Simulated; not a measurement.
Reactions of C3H10BN, SMILES `BNC(C)C`.

Isolated molecules relaxed with PBE0-D4/def2-TZVP; ΔE leaves out vibrations. CBS: MP2 limit from def2 TZ/QZ plus the TZ coupled-cluster correction, frozen cores. This one scheme is used for every species. DFT in def2-TZVPP. B3LYP here is the variant with VWN-RPA as its local correlation; programs differ in this. Each species was taken in one conformer, which may not be the lowest. Close contacts that the SMILES don't draw, and that count in the energies: H···Al 1.92 Å in `B[S][Al]([F])[F]`.

```json
{"reaction": "`BNC(C)C` + `B1CN1` → `BB1CN1` + `CC(C)N`", "B3LYP-D4 (kcal/mol)": "37.3", "MP2/CBS(def2) (kcal/mol)": "38.6", "PBE0-D4 (kcal/mol)": "36.0", "CCSD(T)/CBS(def2) (kcal/mol)": "37.4"}
{"reaction": "`BNC(C)C` → `CC(C)BN`", "B3LYP-D4 (kcal/mol)": "-9.8", "MP2/CBS(def2) (kcal/mol)": "-10.7", "PBE0-D4 (kcal/mol)": "-10.6", "CCSD(T)/CBS(def2) (kcal/mol)": "-10.2"}
{"reaction": "`BNC(C)C` + `[F][Al]([F])[SH]` → `B[S][Al]([F])[F]` + `CC(C)N`", "B3LYP-D4 (kcal/mol)": "17.4", "MP2/CBS(def2) (kcal/mol)": "13.5", "PBE0-D4 (kcal/mol)": "13.6", "CCSD(T)/CBS(def2) (kcal/mol)": "14.0"}
{"reaction": "`BNC(C)C` → `BN` + `C=CC`", "B3LYP-D4 (kcal/mol)": "18.1", "MP2/CBS(def2) (kcal/mol)": "22.2", "PBE0-D4 (kcal/mol)": "23.2", "CCSD(T)/CBS(def2) (kcal/mol)": "20.2"}
{"reaction": "`BNC(C)C` → `CBC(C)N`", "B3LYP-D4 (kcal/mol)": "29.2", "MP2/CBS(def2) (kcal/mol)": "29.4", "PBE0-D4 (kcal/mol)": "27.9", "CCSD(T)/CBS(def2) (kcal/mol)": "29.0"}
{"reaction": "`BNC(C)C` + `B1N[SiH2]1` → `BN1B[SiH2]1` + `CC(C)N`", "B3LYP-D4 (kcal/mol)": "16.2", "MP2/CBS(def2) (kcal/mol)": "15.9", "PBE0-D4 (kcal/mol)": "16.8", "CCSD(T)/CBS(def2) (kcal/mol)": "16.1"}
{"reaction": "`BNC(C)C` + H–F → `BNC(C)F` + CH₄", "B3LYP-D4 (kcal/mol)": "-0.9", "MP2/CBS(def2) (kcal/mol)": "5.4", "PBE0-D4 (kcal/mol)": "1.0", "CCSD(T)/CBS(def2) (kcal/mol)": "3.3"}
{"reaction": "`BNC(C)C` → `BN(C)CC`", "B3LYP-D4 (kcal/mol)": "8.9", "MP2/CBS(def2) (kcal/mol)": "9.8", "PBE0-D4 (kcal/mol)": "9.1", "CCSD(T)/CBS(def2) (kcal/mol)": "9.4"}
{"reaction": "`BNC(C)C` + `CCC(=N)N` → `BCC(=N)N` + `CNC(C)C`", "B3LYP-D4 (kcal/mol)": "45.2", "MP2/CBS(def2) (kcal/mol)": "45.8", "PBE0-D4 (kcal/mol)": "44.4", "CCSD(T)/CBS(def2) (kcal/mol)": "45.1"}
{"reaction": "`BNC(C)C` + `N=C(O)[SiH3]` → `B/N=C(/O)[SiH3]` + `CC(C)N`", "B3LYP-D4 (kcal/mol)": "9.4", "MP2/CBS(def2) (kcal/mol)": "11.1", "PBE0-D4 (kcal/mol)": "9.8", "CCSD(T)/CBS(def2) (kcal/mol)": "11.5"}
```

Largest T1 diagnostic: 0.015, for `B/N=C(/O)[SiH3]`.

Wall times of runs on species here (2 to 16 atoms): PBE0-D4/def2-TZVPP single point (21 runs), 0.15 to 10 s each; B3LYP-D4/def2-TZVPP single point (21 runs), 0.25 to 17 s each; PBE0-D4/def2-TZVP relaxation (21 runs), 0.76 to 85 s each; CCSD(T)/def2-TZVPP single point (21 runs), 0.25 s to 15 min each; PBE0-D4/def2-TZVP vibrational analysis (18 runs), 1.2 s to 17 min each. They ran on 2 to 4 threads of various AMD EPYC, Arm Neoverse and Intel Xeon processors (where recorded). Some hosts were shared with other jobs. The program was a development build.
